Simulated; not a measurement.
Cs, configuration [Xe] 6s0.5 7s0.5 (fractional occupations, a model configuration). All-electron calculation, Dirac Kohn-Sham, LDA (Slater exchange, Perdew-Wang correlation), spin-unpolarised, spherical densities, point nucleus. Program: a radial shooting solver on a logarithmic mesh with Libxc functionals.

Radial electron density D(r) = 4 pi r^2 rho(r):

| r (bohr) | D(r) (e/bohr) |
|---|---|
| 0.0018 | 6.094 |
| 0.002146 | 8.098 |
| 0.002538 | 10.55 |
| 0.003003 | 13.64 |
| 0.003581 | 17.66 |
| 0.004236 | 22.36 |
| 0.005011 | 27.94 |
| 0.005975 | 34.69 |
| 0.007068 | 41.88 |
| 0.008428 | 49.84 |
| 0.00997 | 57.36 |
| 0.01179 | 64.13 |
| 0.01406 | 69.59 |
| 0.01664 | 72.49 |
| 0.01968 | 72.74 |
| 0.02347 | 70.43 |
| 0.02776 | 66.92 |
| 0.03284 | 64.09 |
| 0.03916 | 64.29 |
| 0.04632 | 69.00 |
| 0.05479 | 77.61 |
| 0.06534 | 87.51 |
| 0.07729 | 92.98 |
| 0.09143 | 90.98 |
| 0.109 | 81.54 |
| 0.129 | 71.37 |
| 0.1526 | 67.26 |
| 0.1819 | 71.87 |
| 0.2152 | 78.46 |
| 0.2566 | 76.58 |
| 0.3035 | 62.22 |
| 0.3591 | 42.62 |
| 0.4282 | 29.03 |
| 0.5065 | 27.39 |
| 0.5992 | 30.73 |
| 0.7145 | 30.26 |
| 0.8452 | 23.83 |
| 0.9998 | 15.69 |
| 1.192 | 9.824 |
| 1.41 | 7.353 |
| 1.668 | 6.206 |
| 1.989 | 4.877 |
| 2.353 | 3.289 |
| 2.784 | 1.849 |
| 3.319 | 0.8595 |
| 3.927 | 0.3940 |
| 4.645 | 0.2019 |
| 5.539 | 0.1150 |
| 6.552 | 0.06662 |
| 7.813 | 0.03949 |
| 9.242 | 0.03635 |
| 10.93 | 0.04614 |
| 13.04 | 0.05254 |
| 15.42 | 0.04346 |
| 18.24 | 0.02445 |
| 21.75 | 0.008367 |
| 25.73 | 0.001850 |
| 30.44 | 0.0002492 |

D(r) has 5 maxima, at r = 0.0183, 0.0804, 0.229, 0.649, 12.9 bohr, and minima at 0.0356, 0.151, 0.479, 8.74 bohr, inside which lie 2.02, 11.18, 29.03, 54.52 electrons.

Cost: the run behind this needed 0.18 s on one thread (processor not recorded).
